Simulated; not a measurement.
Reaction (cleavage of the Al–B bond): `C[BH][Al]([OH])[F]` + H₂Se → `[OH][Al]([F])[SeH]` + `BC`

Calculated with an electronic-structure code (gas phase, PBE0-D4/def2-TZVP geometries, no zero-point term in ΔE). CCSD(T)/CBS adds triple-zeta CCSD(T) − MP2 to the extrapolated MP2 energy (def2 sets, frozen cores). This one scheme is used for every species. Functionals use def2-TZVPP. For Se outer-core shells are correlated without core-valence functions, which leaves a few kJ/mol of doubt a bond. Scalar relativity is left out up to krypton. One conformer a species, not always the lowest.

`C[BH][Al]([OH])[F]`:

Cartesian coordinates in Å:
```
C 1.396 0.959 0.009
B 0.825 -0.409 -0.438
Al -1.190 -0.982 -0.018
O -2.180 0.065 0.873
F -1.852 -2.418 -0.514
H 0.886 1.460 0.832
H 2.479 0.988 0.149
H 1.202 1.581 -0.888
H 1.525 -1.124 -1.102
H -3.091 -0.120 1.099
```

H₂Se:

Cartesian coordinates in Å:
```
Se -0.139 -0.666 -0.078
H 0.999 0.090 0.457
H -0.860 0.575 -0.380
```

`[OH][Al]([F])[SeH]`:

Z-matrix (Å, degrees):
```
Al
F 1 1.641
Se 1 2.301 2 118.9
O 1 1.680 2 117.9 3 -180.0
H 3 1.469 1 90.3 2 0.1
H 4 0.955 1 125.2 2 -179.9
```

`BC`:

```xyz
7

B    -0.854   -0.178    0.107
C     0.666    0.059   -0.067
H    -1.547   -0.447   -0.834
H    -1.382   -0.034    1.173
H     1.122   -0.449   -0.918
H     0.730    1.139   -0.293
H     1.265   -0.090    0.833
```

| level | ΔE (kJ/mol) | difference from CCSD(T)/CBS |
| --- | --- | --- |
| BLYP-D4 | -129.2 | 12.0 |
| CAM-B3LYP-D4 | -135.1 | 6.1 |
| PBE0 | -134.6 | 6.6 |
| BHLYP | -142.7 | -1.5 |
| LC-ωPBE | -135.4 | 5.8 |
| MP2/def2-SVP | -139.1 | 2.1 |
| SCS-MP2/def2-TZVPP | -145.1 | -3.9 |
| SCS-MP2/def2-QZVPP | -147.3 | -6.1 |
| MP2/CBS(def2) | -152.8 | -11.6 |
| CCSD/CBS(def2) | -142.1 | -0.9 |
| CCSD(T)/CBS | -141.2 | 0 |

Largest T1 diagnostic among the species: 0.012.

From BLYP to BHLYP (50 % exact exchange), in def2-TZVPP and without D4, ΔE moves by −14.2 kJ/mol. At CCSD(T), def2-SVP lies +14.0 kJ/mol from the extrapolated value and def2-TZVPP +4.0 kJ/mol.

CCSD(T)/CBS has its own doubt, a few kJ/mol and more with outer-core shells, so smaller differences from it don't rank the levels.

Wall-clock times of runs on species here (3 to 10 atoms): PBE0-D4/def2-TZVPP single point (4 runs), 0.56 to 5.5 s each; BLYP-D4/def2-TZVPP single point (4 runs), 0.5 to 3.5 s each; PBE0-D4/def2-TZVP relaxation (4 runs), 3.7 to 53 s each; PBE0-D4/def2-TZVP vibrational analysis (4 runs), 4.5 s to 2.8 min each. They ran on 2 to 4 threads of various AMD EPYC and Arm Neoverse processors (where recorded). Some hosts were shared, so the times are rough. The program was a development build.
